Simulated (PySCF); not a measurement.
Isomers of C8H8. Computed with TDDFT B3LYP/def2-SVPD, vertical, gas phase, core orbitals frozen in the response (PySCF 2.14.0, density-fitted response routines). Geometries: GFN2-xTB; one conformer of each isolated species. Triplets are in the Tamm–Dancoff approximation.

A. `C1=CC=C2CCC2=C1`
B. `CC#C/C=C1C=C\1C`
C. `C#C/C=C(\C#C)CC`

Lowest singlet levels (six at most, fewer where fewer were computed) with oscillator strengths:

1. 3.77 eV (f 0.010); 4.67 eV (f 0.000); 5.21 eV (f 0.001); 5.29 eV (f 0.000); 5.45 eV (f 0.580); 5.56 eV (f 0.002); T1 3.07 eV
2. 5.29 eV (f 0.031); 5.99 eV (f 0.000); 6.47 eV (f 0.007); 6.79 eV (f 0.002); 6.83 eV (f 0.001); 6.84 eV (f 0.419); T1 4.19 eV
3. 4.68 eV (f 0.366); 4.81 eV (f 0.000); 4.99 eV (f 0.000); 5.72 eV (f 0.000); 5.91 eV (f 0.040); 6.09 eV (f 0.004); T1 2.84 eV

Problem. Match each spectrum to its molecule.

Solution. 1 = B, 2 = A, 3 = C.
- A: S1 at 5.29 eV, HOMO→LUMO (71%), HOMO-1→LUMO+1 (29%); Löwdin shares by element: HOMO carbon 73% or more (atoms not listed hold the other 27%); LUMO carbon 62% or more (atoms not listed hold the other 38%); HOMO -6.63 and LUMO -0.44 eV; point group C2v, 1 of its 6 listed states under f = 0.0005.
- B: S1 at 3.77 eV, HOMO→LUMO (99%); Löwdin shares by element: HOMO carbon 74% or more (atoms not listed hold the other 26%); LUMO carbon 78% or more, hydrogen 8% or more; HOMO -5.16 and LUMO -0.63 eV.
- C: S1 at 4.68 eV, HOMO→LUMO (94%); Löwdin shares by element: HOMO carbon 66% or more (atoms not listed hold the other 34%); LUMO carbon 67% or more (atoms not listed hold the other 33%); HOMO -6.46 and LUMO -1.66 eV.

Timing: 3 timed runs behind this (TDDFT B3LYP/def2-SVPD; inputs of 16 atoms) took 41 to 65 s of wall time each, on one thread (processor not recorded).
